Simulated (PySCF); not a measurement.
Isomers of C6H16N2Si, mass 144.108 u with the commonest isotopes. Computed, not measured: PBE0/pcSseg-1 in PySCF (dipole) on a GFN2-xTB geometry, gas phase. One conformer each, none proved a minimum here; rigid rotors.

**Question.** Order these by rotational constant B, largest first.
A. `[CH3:1][N:2]([CH3:3])[CH2:4]/[CH:5]=[N:6]\[SiH:7]([CH3:8])[CH3:9]` with C1–N2–C4–C5 -167°, N2–C4–C5–N6 -147°, C5–N6–Si7–C8 -115°
B. `[CH3:1]/[CH:2]=[N:3]\[Si:4]([CH3:5])([CH3:6])[N:7]([CH3:8])[CH3:9]` with C2–N3–Si4–C5 -78°, N3–Si4–N7–C8 -166°
C. `[CH3:1]/[N:2]=[CH:3]\[C@@:4]([CH3:5])([NH:6][CH3:7])[SiH2:8][CH3:9]` with N2–C3–C4–C5 40°, C3–C4–N6–C7 -67°, C3–C4–Si8–C9 -53°
D. `[CH3:1]/[CH:2]=[N:3]/[Si@H:4]([CH3:5])[CH2:6][N:7]([CH3:8])[CH3:9]` with C2–N3–Si4–C5 5°, N3–Si4–C6–N7 -146°, Si4–C6–N7–C8 -58°

**Answer.** C (1213 MHz), B (1143 MHz), D (661.7 MHz), A (558.6 MHz).

**Question.** Order these by radius of gyration √(Σ m r²/M), largest first.
A. `[CH3:1][N:2]([CH3:3])[CH2:4]/[CH:5]=[N:6]\[SiH:7]([CH3:8])[CH3:9]` with C1–N2–C4–C5 -167°, N2–C4–C5–N6 -147°, C5–N6–Si7–C8 -115°
B. `[CH3:1]/[CH:2]=[N:3]\[Si:4]([CH3:5])([CH3:6])[N:7]([CH3:8])[CH3:9]` with C2–N3–Si4–C5 -78°, N3–Si4–N7–C8 -166°
C. `[CH3:1]/[N:2]=[CH:3]\[C@@:4]([CH3:5])([NH:6][CH3:7])[SiH2:8][CH3:9]` with N2–C3–C4–C5 40°, C3–C4–N6–C7 -67°, C3–C4–Si8–C9 -53°
D. `[CH3:1]/[CH:2]=[N:3]/[Si@H:4]([CH3:5])[CH2:6][N:7]([CH3:8])[CH3:9]` with C2–N3–Si4–C5 5°, N3–Si4–C6–N7 -146°, Si4–C6–N7–C8 -58°

**Answer.** A (2.679 Å), D (2.546 Å), C (2.187 Å), B (2.147 Å).

**Question.** Order these by rotational constant A, smallest first.
A. `[CH3:1]/[N:2]=[CH:3]\[C@@:4]([CH3:5])([NH:6][CH3:7])[SiH2:8][CH3:9]` with N2–C3–C4–C5 40°, C3–C4–N6–C7 -67°, C3–C4–Si8–C9 -53°
B. `[CH3:1][N:2]([CH3:3])[CH2:4]/[CH:5]=[N:6]\[SiH:7]([CH3:8])[CH3:9]` with C1–N2–C4–C5 -167°, N2–C4–C5–N6 -147°, C5–N6–Si7–C8 -115°
C. `[CH3:1]/[CH:2]=[N:3]/[Si@H:4]([CH3:5])[CH2:6][N:7]([CH3:8])[CH3:9]` with C2–N3–Si4–C5 5°, N3–Si4–C6–N7 -146°, Si4–C6–N7–C8 -58°
D. `[CH3:1]/[CH:2]=[N:3]\[Si:4]([CH3:5])([CH3:6])[N:7]([CH3:8])[CH3:9]` with C2–N3–Si4–C5 -78°, N3–Si4–N7–C8 -166°

**Answer.** A (1331 MHz), D (1477 MHz), C (2405 MHz), B (2809 MHz).

```
                   SMILES  point group  Ia (u·Å²)  Ib (u·Å²)  Ic (u·Å²)      κ  μa (D)  μb (D)  μc (D)
C/N=C\[C@@](C)(NC)[SiH2]C           C1     379.71     416.61     581.70   0.49    0.83    1.06    1.93
     CN(C)C/C=N\[SiH](C)C           C1     179.92     904.80     984.12  -0.96    1.41    0.19    1.14
    C/C=N\[Si](C)(C)N(C)C           C1     342.21     442.10     544.12  -0.22    0.19    1.57    0.84
    C/C=N/[Si@H](C)CN(C)C           C1     210.11     763.70     895.10  -0.89    1.18    1.20    0.44
```

Run times: 4 timed runs behind this (PBE0/pcSseg-1 NMR shielding; inputs of 25 atoms) needed 62 to 79 s of wall time each, on one thread of Arm Neoverse V1. The hosts were shared with other jobs, which can slow a run.
